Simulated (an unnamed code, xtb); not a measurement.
# C4H7F3O2: which of two isomers lies lower

We compare a, `CO[C@H](C)OC(F)(F)F`, a singlet, with b, `CO[C@](C)(F)OC(F)F`, a singlet. Both are isolated molecules in the gas phase, relaxed with B3LYP/def2-SVP; the shapes shown needn't be the lowest conformers.

a (Å):

```yaml
atoms:
  - { symbol: C, position_ang: [-1.4773, 1.1958, -0.0804] }
  - { symbol: C, position_ang: [-0.0973, -0.6821, -0.4828] }
  - { symbol: C, position_ang: [-0.1738, -2.1553, -0.8137] }
  - { symbol: C, position_ang: [1.9174, 0.0716, 0.5990] }
  - { symbol: F, position_ang: [2.7219, -0.5550, -0.2870] }
  - { symbol: F, position_ang: [1.8205, 1.3522, 0.1748] }
  - { symbol: F, position_ang: [2.5227, 0.0746, 1.7809] }
  - { symbol: O, position_ang: [-1.3583, -0.2082, -0.2199] }
  - { symbol: O, position_ang: [0.7273, -0.5202, 0.7197] }
  - { symbol: H, position_ang: [-2.5443, 1.4151, 0.0585] }
  - { symbol: H, position_ang: [-1.1148, 1.7223, -0.9834] }
  - { symbol: H, position_ang: [-0.9147, 1.5667, 0.7924] }
  - { symbol: H, position_ang: [0.3901, -0.1014, -1.2899] }
  - { symbol: H, position_ang: [-0.8009, -2.3038, -1.7046] }
  - { symbol: H, position_ang: [-0.6229, -2.6953, 0.0324] }
  - { symbol: H, position_ang: [0.8322, -2.5529, -1.0059] }
```

b (Å):

```csv
atom,x (Å),y (Å),z (Å)
C,2.8308,-0.9765,-0.9701
C,1.0918,0.5191,-0.3474
C,0.4735,1.8488,-0.7202
C,-0.8283,-0.6513,0.5078
F,1.5370,0.5865,0.9741
F,-1.2060,-1.9362,0.5640
F,-1.9024,0.0724,0.0940
O,2.1290,0.2493,-1.1744
O,0.1852,-0.5678,-0.4054
H,3.2154,-1.0429,0.0595
H,2.1848,-1.8428,-1.1776
H,3.6722,-0.9647,-1.6743
H,-0.3318,2.1091,-0.0218
H,0.0622,1.7854,-1.7362
H,1.2516,2.6230,-0.6891
H,-0.5355,-0.2987,1.5100
```

Task: Estimate E(b) − E(a) at the level CCSD(T)/def2-SVP + ΔMP2/def2-TZVPP.

Result: Too close to call at this level: CCSD(T)/def2-SVP + ΔMP2/def2-TZVPP gives E(b) − E(a) = +1.80 kJ/mol.

How the difference moves with the method:

```tsv
level	geometry	E(b) − E(a) (kJ/mol)	departure from the last row (kJ/mol)	job, with rough time for the two
B3LYP/def2-SVP	B3LYP/def2-SVP	+5.87	+4.08	optimisation, 85 s
HF/def2-SVP	B3LYP/def2-SVP	+4.64	+2.84	part of the CCSD(T) run
MP2/def2-SVP	B3LYP/def2-SVP	+9.49	+7.69	part of the CCSD(T) run
CCSD(T)/def2-SVP	B3LYP/def2-SVP	+8.08	+6.28	single point
CCSD(T)/def2-SVP + ΔMP2/def2-TZVPP	B3LYP/def2-SVP	+1.80		single point, 2.6 min
```

As drawn, both hold the same kinds of bond in the same numbers.

The largest departure from CCSD(T)/def2-SVP + ΔMP2/def2-TZVPP is that of MP2/def2-SVP, 7.69 kJ/mol. Levels run at GFN2-xTB geometries aren't shown. The last row adds to CCSD(T) the change of the MP2 difference between the two basis sets, here −6.28 kJ/mol.

With thermal terms from frequencies at re-optimised GFN2-xTB minima (ideal gas, soft modes damped towards free rotors, one conformer each, 298.15 K, 1 atm): the zero-point term adds −0.49 kJ/mol; ΔH is +1.48 and ΔG +0.83 kJ/mol.

The correlated steps freeze 9 core orbitals. Programs: unnamed code, xtb 6.7.1; the last row on 4 threads of Arm Neoverse V2 on a shared host.
